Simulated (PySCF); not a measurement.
PBE0-D3(BJ)/def2-SVP geometry optimisation, IEF-PCM water with PySCF 2.14 and geomeTRIC: [Cr(CN)6]4-, charge -4, multiplicity 3. Start (model start, shaken):

```
13

Cr    0.0000    0.0045   -0.0041
C    -0.0134   -0.0068    2.1151
N     0.0009    0.0201    3.2876
C    -0.0093    0.0073   -2.1246
N     0.0016   -0.0140   -3.2954
C     2.1404   -0.0202   -0.0069
N     3.2665   -0.0193   -0.0276
C    -2.1335   -0.0190    0.0041
N    -3.2927   -0.0028   -0.0377
C    -0.0081    2.1293    0.0017
N    -0.0230    3.2878   -0.0147
C    -0.0121   -2.1141   -0.0121
N    -0.0005   -3.2817   -0.0088
```

```
step  E − E(start) / kcal mol⁻¹  largest force / Eh bohr⁻¹
   0                       0.00                    0.14051
   1                      -6.61                    0.01866
   2                      -7.18                    0.00492
   3                      -7.26                    0.00516
   4                      -7.35                    0.00210
   5                      -7.40                    0.00191
   6                      -7.43                    0.00050
   7                      -7.46                    0.00607
   8                      -7.54                    0.00324
   9                      -7.60                    0.00195
  10                      -7.62                    0.00119
  11                      -7.63                    0.00042
```

The optimisation met its thresholds. End point:

```
13

Cr   -0.0078   -0.0019   -0.0118
C    -0.0274   -0.1693    2.0568
N    -0.0448   -0.2590    3.2282
C     0.0187    0.1642   -2.0797
N     0.0418    0.2558   -3.2508
C     2.0647   -0.0496   -0.0814
N     3.2385   -0.0678   -0.1272
C    -2.0795    0.0440    0.0673
N    -3.2532    0.0643    0.1198
C     0.0546    2.0420    0.1432
N     0.0889    3.2159    0.2272
C    -0.0715   -2.0466   -0.1682
N    -0.1060   -3.2209   -0.2470
```

Metal–donor distances, start → end: C2 2.119 → 2.075 Å, C4 2.121 → 2.075 Å, C6 2.141 → 2.074 Å, C8 2.134 → 2.074 Å, C10 2.125 → 2.051 Å, C12 2.119 → 2.052 Å.

No frequencies were computed, so the end point may be a saddle point.

The job took 18 min on one thread of Arm Neoverse V2 (shared host), with 199 basis functions and a peak of 1.4 GiB, launched as `OMP_NUM_THREADS=1 python lf_run.py task.json out`.
